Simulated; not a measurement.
Stretching the C2–H3 bond in CH4BeSe (SMILES [CH3][Be][SeH]) (multiplicity 1 held, fragments rigid). Energies count from the point at 1.094 Å.
Geometry at that point (charge 0, multiplicity 1):
```
atom    x (Å)    y (Å)    z (Å)
----  -------  -------  -------
Be     0.8409  -0.7609  -0.2140
C      2.0634  -1.8575  -0.5382
H      1.6877  -2.8828  -0.6105
H      2.8397  -1.8492   0.2329
H      2.5574  -1.6324  -1.4895
Se    -0.6419   0.6072   0.1344
H     -1.0024  -0.0909   1.3817
```

Restricted levels (R-, RO-) in cc, def2 and unpolarised 6-31G sets keep to the state of the molecule at rest. U- levels take the lowest unrestricted solution at each point, which mixes spins at long bonds. Active spaces are followed from a long bond inwards. Curves can end on different states.

Correlated levels freeze the cores. Filled d and f shells under p-block atoms count as core.

Programs: an electronic-structure code with Gaussian orbitals. Each number belongs to the level named beside it.

```csv
level,energy at R = 3.502 Å (kJ/mol)
R-HF/cc-pVDZ,755.0
R-SCS-MP2/cc-pVDZ,581.5
U-SCS-MP2/cc-pVDZ,453.7
R-CCSD/cc-pVDZ,499.4
U-CCSD(T)/cc-pVDZ,451.9
"CASSCF(2,2)/cc-pVDZ",[?]
"SC-NEVPT2 on CASSCF(2,2)/cc-pVDZ",444.8
"FIC-NEVPT4(SD) on CASSCF(2,2)/cc-pVDZ",447.4
"FIC-MRCISD+Q on CASSCF(2,2)/cc-pVDZ",448.1
```

At this length R-CCSD ends too high, as do R-HF and R-SCS-MP2: this is a failure of methods built on one closed-shell determinant for a broken bond, not the bond's true energy.

**Question.** Complete the blanks.

**Answer.** 
- CASSCF(2,2)/cc-pVDZ, energy at R = 3.502 Å (kJ/mol): 404.9

Doubts at one or more of the structures used: a restricted determinant that unrestricted orbitals would lower (R-HF/cc-pVDZ, R-SCS-MP2/cc-pVDZ, R-CCSD/cc-pVDZ); a spin-contaminated determinant (U-SCS-MP2/cc-pVDZ, U-CCSD(T)/cc-pVDZ); other coupled-cluster roots lie near (R-CCSD/cc-pVDZ); T1 above 0.05 (R-CCSD/cc-pVDZ).
